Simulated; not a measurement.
The numbers below are computed, except where a source is named.
Species: Lr+. Configuration: [Rn] 5f14 7s2 (the NIST ground configuration).

Code: a radial shooting solver on a logarithmic mesh with Libxc functionals. Model: Dirac Kohn-Sham, PBE, spin-unpolarised, spherical densities, finite nucleus; Fermi nuclear charge, rms radius 5.95 fm (estimated from 0.836 A^(1/3) + 0.57 fm).

Energy parts (hartree):
part                        energy
total                  -37726.3184
kinetic                 49650.3851
electron-nucleus      -100583.8203
Hartree                 13801.3123
exchange-correlation     -594.1956

Orbitals (lengths in bohr, moments of r in powers of bohr; r(max) is where P^2 peaks; r(90%) holds 90 % of the orbital's charge):
1s1/2: occ. 2; eigenvalue (hartree) -5632.165; r(90%) 0.0215; r(max) 0.006496; <r^4> 1.047e-07; small-component weight 1.67e-01
2s1/2: occ. 2; eigenvalue (hartree) -1100.496; r(90%) 0.0753; r(max) 0.04045; <r^4> 0.00001332; small-component weight 4.03e-02
2p1/2: occ. 2; eigenvalue (hartree) -1067.513; r(90%) 0.0643; r(max) 0.02771; <r^4> 7.271e-06; small-component weight 4.06e-02
2p3/2: occ. 4; eigenvalue (hartree) -816.5131; r(90%) 0.0801; r(max) 0.03820; <r^4> 0.00001720; small-component weight 3.25e-02
3s1/2: occ. 2; eigenvalue (hartree) -287.5835; r(90%) 0.183; r(max) 0.1151; <r^4> 0.0004737; small-component weight 1.40e-02
3p1/2: occ. 2; eigenvalue (hartree) -271.9853; r(90%) 0.175; r(max) 0.1056; <r^4> 0.0003909; small-component weight 1.41e-02
3p3/2: occ. 4; eigenvalue (hartree) -212.4735; r(90%) 0.204; r(max) 0.1261; <r^4> 0.0007288; small-component weight 1.16e-02
3d3/2: occ. 4; eigenvalue (hartree) -187.9809; r(90%) 0.181; r(max) 0.09607; <r^4> 0.0004474; small-component weight 1.15e-02
3d5/2: occ. 6; eigenvalue (hartree) -176.8266; r(90%) 0.189; r(max) 0.1013; <r^4> 0.0005293; small-component weight 1.10e-02
4s1/2: occ. 2; eigenvalue (hartree) -78.05759; r(90%) 0.381; r(max) 0.2550; <r^4> 0.009119; small-component weight 5.32e-03
4p1/2: occ. 2; eigenvalue (hartree) -70.68276; r(90%) 0.380; r(max) 0.2498; <r^4> 0.008986; small-component weight 5.23e-03
4p3/2: occ. 4; eigenvalue (hartree) -54.31500; r(90%) 0.435; r(max) 0.2882; <r^4> 0.01552; small-component weight 4.30e-03
4d3/2: occ. 4; eigenvalue (hartree) -42.71892; r(90%) 0.435; r(max) 0.2746; <r^4> 0.01527; small-component weight 4.08e-03
4d5/2: occ. 6; eigenvalue (hartree) -39.86687; r(90%) 0.451; r(max) 0.2850; <r^4> 0.01757; small-component weight 3.87e-03
4f5/2: occ. 6; eigenvalue (hartree) -24.58799; r(90%) 0.440; r(max) 0.2364; <r^4> 0.01575; small-component weight 3.53e-03
4f7/2: occ. 8; eigenvalue (hartree) -23.78190; r(90%) 0.447; r(max) 0.2409; <r^4> 0.01682; small-component weight 3.44e-03
5s1/2: occ. 2; eigenvalue (hartree) -18.46080; r(90%) 0.755; r(max) 0.5157; <r^4> 0.1443; small-component weight 1.89e-03
5p1/2: occ. 2; eigenvalue (hartree) -15.34601; r(90%) 0.781; r(max) 0.5244; <r^4> 0.1641; small-component weight 1.78e-03
5p3/2: occ. 4; eigenvalue (hartree) -11.00032; r(90%) 0.899; r(max) 0.5998; <r^4> 0.2880; small-component weight 1.42e-03
5d3/2: occ. 4; eigenvalue (hartree) -6.45035; r(90%) 0.996; r(max) 0.6308; <r^4> 0.4301; small-component weight 1.19e-03
5d5/2: occ. 6; eigenvalue (hartree) -5.81439; r(90%) 1.04; r(max) 0.6540; <r^4> 0.5060; small-component weight 1.11e-03
6s1/2: occ. 2; eigenvalue (hartree) -2.87023; r(90%) 1.67; r(max) 1.074; <r^4> 3.454; small-component weight 4.62e-04
6p1/2: occ. 2; eigenvalue (hartree) -1.91917; r(90%) 1.88; r(max) 1.157; <r^4> 5.453; small-component weight 3.74e-04
6p3/2: occ. 4; eigenvalue (hartree) -1.24065; r(90%) 2.30; r(max) 1.378; <r^4> 12.30; small-component weight 2.49e-04
5f5/2: occ. 6; eigenvalue (hartree) -0.76971; r(90%) 1.55; r(max) 0.7559; <r^4> 2.822; small-component weight 6.38e-04
5f7/2: occ. 8; eigenvalue (hartree) -0.67217; r(90%) 1.61; r(max) 0.7724; <r^4> 3.397; small-component weight 6.03e-04
7s1/2: occ. 2; eigenvalue (hartree) -0.42050; r(90%) 4.62; r(max) 2.780; <r^4> 195.0; small-component weight 5.81e-05

The highest occupied level is 7s1/2 at -11.442 eV. Summed over all electrons, <r^2> = 70.20 bohr^2, which gives a Langevin (diamagnetic) susceptibility term of -55.6 x 10^-6 cm^3/mol. The density falls to 0.001 e/bohr^3 at r = 4.57 bohr. The electron density at the nucleus is 1.574e+07 e/bohr^3.

The calculation behind this took 0.27 s (wall time) on one thread (processor not recorded).
